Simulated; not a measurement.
Question: Rn28+, 58 electrons, occupied as [Kr] 4d10 4f12 (the NIST ground configuration). Method: scalar-relativistic Kohn-Sham, PBE, spin-polarised, spherical densities, finite nucleus; open shells are filled with parallel spins first (spin-orbit coupling, left out, can overturn this in heavy ions); Fermi nuclear charge, rms radius 5.6915 fm; computed with a radial shooting solver on a logarithmic mesh with Libxc functionals. Some entries of the table are withheld. Estimate them.

| orbital | occ. | eigenvalue (Ry) | <1/r> (bohr^-1) | <r^2> (bohr^2) |
|---|---|---|---|---|
| 1s down | 1 | -7305.310 | 109.2 | 0.0003153 |
| 1s up | 1 | -7305.309 | 109.2 | 0.0003153 |
| 2s up | 1 | -1380.192 | 25.71 | 0.004750 |
| 2s down | 1 | -1380.186 | 25.71 | 0.004750 |
| 2p up | 3 | -1180.198 | 22.19 | 0.004115 |
| 2p down | 3 | -1180.193 | 22.19 | 0.004115 |
| 3s up | 1 | -383.3710 | 9.531 | 0.03039 |
| 3s down | 1 | -383.2091 | 9.534 | 0.03037 |
| 3p up | 3 | -326.7374 | 8.522 | 0.03183 |
| 3p down | 3 | -326.5695 | 8.526 | 0.03181 |
| 3d up | 5 | -272.5139 | 7.966 | 0.02636 |
| 3d down | 5 | -272.3850 | 7.969 | 0.02634 |
| 4s up | 1 | -134.5121 | 4.193 | 0.1392 |
| 4s down | 1 | -134.2658 | 4.191 | 0.1393 |
| 4p up | 3 | -115.5858 | 3.766 | 0.1581 |
| 4p down | 3 | -115.3534 | 3.763 | 0.1582 |
| 4d up | 5 | -94.90783 | 3.434 | 0.1697 |
| 4d down | 5 | -94.67876 | 3.430 | 0.1699 |
| 4f up | 7 | -72.62134 | 3.129 | 0.1642 |
| 4f down | 5 | -72.36733 | 3.126 | 0.1647 |
| 5s up | 0 | -64.70253 | (1) | (2) |
| 5s down | 0 | -64.58855 | (3) | (4) |
| 5p up | 0 | -57.67236 | 1.913 | 0.5853 |
| 5p down | 0 | -57.57316 | 1.910 | 0.5866 |

Answer: 
(1) 5s up <1/r> (bohr^-1): 2.096
(2) 5s up <r^2> (bohr^2): 0.5078
(3) 5s down <1/r> (bohr^-1): 2.092
(4) 5s down <r^2> (bohr^2): 0.5089

Timing: the run behind this took 0.2 s (wall time) on one thread (processor not recorded).
